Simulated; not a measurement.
Basis sets compared for trans-FeCl2(NCMe)4 (C8H12Cl2FeN4). Total charge 0; quintet. Geometry PBE-D4/def2-SVP. The program on 2 threads of AMD EPYC 7R13 on a shared host and a share (18 GiB) of an NVIDIA H100 80GB HBM3; times are rough, and most runs start from earlier orbitals.

```xyz
27

C    -0.939    0.667    3.101
C    -1.381    0.955    4.456
C     0.938   -0.663   -3.098
C     1.350   -0.956   -4.461
C    -1.125    2.945   -0.985
C    -1.626    4.234   -1.433
C     1.146   -2.943    0.990
C     1.635   -4.240    1.430
Cl   -2.075   -0.940   -0.402
Cl    2.106    0.950    0.413
Fe    0.017    0.004    0.006
N    -0.583    0.438    2.012
N     0.608   -0.430   -2.002
N    -0.722    1.908   -0.627
N     0.751   -1.901    0.638
H    -2.463    1.195    4.466
H    -0.824    1.820    4.869
H    -1.211    0.081    5.117
H     0.979   -1.953   -4.772
H     2.456   -0.951   -4.538
H     0.947   -0.198   -5.163
H    -2.454    4.096   -2.156
H    -0.819    4.812   -1.927
H    -2.005    4.827   -0.576
H     0.785   -4.917    1.649
H     2.246   -4.132    2.349
H     2.263   -4.707    0.645
```

Single mean-field runs in def2-TZVP are fitted with def2-universal-jkfit. Another isomer (quintet) lies 0.72 eV lower at PBE0-D4/def2-TZVP; other spin states weren't run for this one.

Binding counts from free atoms (C triplet, Cl doublet, Fe quintet, N quartet, H doublet) in the same basis, without a counterpoise term.

```json
{"level": "PBE-D4/def2-SVP", "functions": "295", "energy (Eh)": "-2713.1906", "HOMO (eV)": "-2.69", "LUMO (eV)": "-1.69", "binding per atom (eV)": "4.55", "wall time": "2.8 s"}
{"level": "PBE0-D4/def2-SVP", "functions": "295", "energy (Eh)": "-2713.3088", "HOMO (eV)": "-4.32", "LUMO (eV)": "0.24", "binding per atom (eV)": "4.40", "wall time": "3.7 s"}
```

(1) Estimate the rows for PBE-D4/def2-TZVP (with forces), PBE0-D4/def2-TZVP.

Answers

(1) 
```
                         level  functions  energy (Eh)  HOMO (eV)  LUMO (eV)  binding per atom (eV)  wall time
PBE-D4/def2-TZVP (with forces)        563   -2714.2798      -3.04      -2.12                   4.49      4.3 s
             PBE0-D4/def2-TZVP        563   -2714.3829      -4.60      -0.10                   4.36        4 s
```
